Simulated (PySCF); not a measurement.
# Working out the ionisation energy of At

At [Xe] 4f14 5d10 6s2 6p5 (2P) → At⁺ [Xe] 4f14 5d10 6s2 6p4 (3P). Calculation: PySCF 2.14, in def2-TZVPPD with the def2 core potential (60 electrons) (7s6p4d2f, 59 functions); a scalar-relativistic core potential. Frozen: nothing. Energies in hartree (1 hartree = 27.21139 eV):

```tsv
part	At (lower)	At⁺ (upper)
UHF	-261.360406	-261.030575
MP2 opposite-spin	-0.376900	-0.355758
MP2 same-spin	-0.218299	-0.209144
```

**Question.** What does Hartree-Fock give?

**Answer.** (-261.030575) − (-261.360406) = 0.329831 hartree = 8.975 eV.

**Question.** What do MP2 and SCS-MP2 (6/5 opposite-spin, 1/3 same-spin) give?

**Answer.** The opposite-spin parts differ by 0.575 eV and the same-spin parts by 0.249 eV. MP2: 8.975 + (0.575) + (0.249) = 9.799 eV. SCS-MP2: 8.975 + 1.2 × (0.575) + (0.249)/3 = 9.748 eV.

Reference: 9.318 eV (measured; NIST Atomic Spectra Database, ionization energies), between the lowest levels; spin-orbit coupling is absent from the calculation.

What remains against the reference includes basis incompleteness and correlation beyond second order.
